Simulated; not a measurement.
Q: Cn, configuration [Rn] 5f14 6d10 7s2 (a chosen configuration; the ground configuration is not known). Method: scalar-relativistic Kohn-Sham, r2SCAN, spin-polarised, spherical densities, finite nucleus; meta-GGA in the generalised Kohn-Sham scheme; Fermi nuclear charge, rms radius 6.07 fm (estimated from 0.836 A^(1/3) + 0.57 fm); computed with a radial shooting solver on a logarithmic mesh with Libxc functionals. Some entries of the table are withheld. Estimate them.

orbital,occ.,eigenvalue (Ry),<r^2> (bohr^2),r(max) (bohr)
1s,2,(1),0.0001406,0.005268
2s,2,-2880.726,0.002043,0.03428
2p,6,-2164.233,0.002131,(2)
3s,2,-773.0334,(3),0.09929
3p,6,(4),0.01600,0.1079
3d,10,-464.8561,0.01370,0.08954
4s,2,-221.0408,0.05943,0.2203
4p,6,-158.9716,0.07524,0.2465
4d,10,-114.4055,0.08131,0.2494
4f,14,-73.08592,0.07364,0.2105
5s,2,-57.03707,0.2310,0.4402
5p,6,-36.55495,0.3093,0.5037
5d,10,-20.31526,0.3969,0.5536
6s,2,-10.10169,0.9663,(5)
5f,14,-5.41131,0.5854,0.6118
6p,6,-4.60026,1.536,1.062
7s,2,-0.70656,6.748,2.070
6d,10,-0.61789,3.571,1.389

A: 
(1) 1s eigenvalue (Ry): -14136.55
(2) 2p r(max) (bohr): 0.03184
(3) 3s <r^2> (bohr^2): 0.01330
(4) 3p eigenvalue (Ry): -581.5027
(5) 6s r(max) (bohr): 0.8739

Time and hardware: the calculation behind this took 0.5 s on one thread (processor not recorded).
